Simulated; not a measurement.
Level of theory: frozen-core CCSD(T)/cc-pVTZ // PBE-D3(BJ)/def2-TZVP. The restricted HF reference is unstable towards unrestricted orbitals.

Input:
```yaml
crystal:
  periodic: [false, false, false]
  atoms:
    - { symbol: N, position_ang: [-2.508241, 0.278841, 0.79974] }
    - { symbol: C, position_ang: [-1.578242, -0.479265, 0.350113] }
    - { symbol: Si, position_ang: [-0.176188, 0.018429, -0.83919] }
    - { symbol: Si, position_ang: [1.886748, 0.011207, 0.286934] }
    - { symbol: H, position_ang: [-2.426168, 1.234375, 0.413406] }
    - { symbol: H, position_ang: [-1.592589, -1.522747, 0.715482] }
    - { symbol: H, position_ang: [-0.113167, -0.946127, -1.985045] }
    - { symbol: H, position_ang: [-0.498483, 1.388841, -1.354006] }
    - { symbol: H, position_ang: [3.002233, 0.351489, -0.650755] }
    - { symbol: H, position_ang: [1.864034, 1.011137, 1.399219] }
    - { symbol: H, position_ang: [2.14006, -1.34618, 0.864103] }
basis:
  gaussian: { orbitals: cc-pVTZ }
correlation:
  method: ccsd_t
```

Output:

```
Functional definition: HF
1292 factors; integrals over basis functions are off by at most 9.8e-4 eV
mean field evaluation 1: about -18344.6706 eV, gradient 3.1e1 eV
mean field evaluation 2: about -18344.9221 eV, gradient 3.1e1 eV
mean field evaluation 4: about -18348.0142 eV, gradient 4.5e0 eV
mean field evaluation 8: about -18348.1118 eV, gradient 3.9e-1 eV
mean field evaluation 16: about -18348.1134 eV, gradient 2.2e-6 eV
mean field evaluation 32: about -18337.7399 eV, gradient 5.9e0 eV
mean field -18348.11338328 eV, -674.2807300375 hartree, gradient 2.2e-6 eV, S^2 0.000000; 0 other end points of the search recorded, 0 dependent functions left out; unrestricted orbitals would lower it
12 core orbitals not correlated
reference -18348.11338328 eV, -674.2807300375 hartree; 12, 12 occupied and 202, 202 virtual orbitals, 1292 factors
second order -16.78317050 eV of doubles, -0.00000000 eV of singles
cycle   1  -17.60932574 eV  change   -8.3e-1 eV  update   1.0e-1
cycle   2  -18.19638769 eV  change   -5.9e-1 eV  update   3.4e-2
cycle   3  -18.29997857 eV  change   -1.0e-1 eV  update   1.6e-2
cycle   4  -18.29310130 eV  change    6.9e-3 eV  update   4.4e-3
cycle   5  -18.29359873 eV  change   -5.0e-4 eV  update   2.1e-3
cycle   6  -18.29367402 eV  change   -7.5e-5 eV  update   5.2e-4
cycle   7  -18.29345347 eV  change    2.2e-4 eV  update   2.3e-4
cycle   8  -18.29346407 eV  change   -1.1e-5 eV  update   9.3e-5
cycle   9  -18.29348001 eV  change   -1.6e-5 eV  update   3.9e-5
cycle  10  -18.29346400 eV  change    1.6e-5 eV  update   1.8e-5
perturbative correction -0.77546273 eV, -0.0284977295 hartree
Total energy: -18367.18231000 eV, -674.9815001692 hartree
```

Cost: very roughly 4 core-minutes.
